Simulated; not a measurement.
PBE exchange is replaced step by step with exact exchange (0 % is PBE, 25 % PBE0; no dispersion term), basis def2-SVP. System: Co(CCH)(CO)4 (C6HCoO4). Total charge 0; singlet. Geometry: PBE-D4/def2-SVP, each spin state at its own.

Geometry of the singlet:

Cartesian coordinates in Å:
```
Co 0.4148 -0.1014 0.3126
C -1.0718 0.2621 -0.8078
C -2.0354 0.4980 -1.5345
H -2.8830 0.7053 -2.1734
C 1.8105 -0.4422 1.3632
O 2.7155 -0.6630 2.0441
C -0.6894 0.4747 1.6147
O -1.4414 0.8528 2.4033
C 1.2336 1.1185 -0.7301
O 1.7028 1.9057 -1.4306
C 0.2118 -1.7788 -0.3131
O 0.0320 -2.8317 -0.7485
```

```json
{"exact exchange (%)": "5", "HOMO (eV)": "-6.22", "LUMO (eV)": "-2.44", "gap (eV)": "3.78", "triplet − singlet (kJ/mol)": "162.0"}
{"exact exchange (%)": "10", "HOMO (eV)": "-6.46", "LUMO (eV)": "-2.15", "gap (eV)": "4.31", "triplet − singlet (kJ/mol)": "152.8"}
{"exact exchange (%)": "15", "HOMO (eV)": "-6.71", "LUMO (eV)": "-1.86", "gap (eV)": "4.85", "triplet − singlet (kJ/mol)": "142.2"}
{"exact exchange (%)": "35", "HOMO (eV)": "-7.69", "LUMO (eV)": "-1.07", "gap (eV)": "6.62", "triplet − singlet (kJ/mol)": "89.2"}
```

Question: Estimate the row for 50 %.

Answer: 
```tsv
exact exchange (%)	HOMO (eV)	LUMO (eV)	gap (eV)	triplet − singlet (kJ/mol)
50	-8.43	-0.54	7.88	44.5
```

Timing: 10 timed runs behind this (inputs of 12 atoms) took 5.5 to 19 s of wall time each (median 8 s), on 2 threads of AMD EPYC 7R13. Launch command: `dft run in.yaml --threads 2 --pin off --events-out ev --progress --plain --max-ram 22528MiB --backend cpu`. The hosts were shared, so the times are rough. The program was a development build.
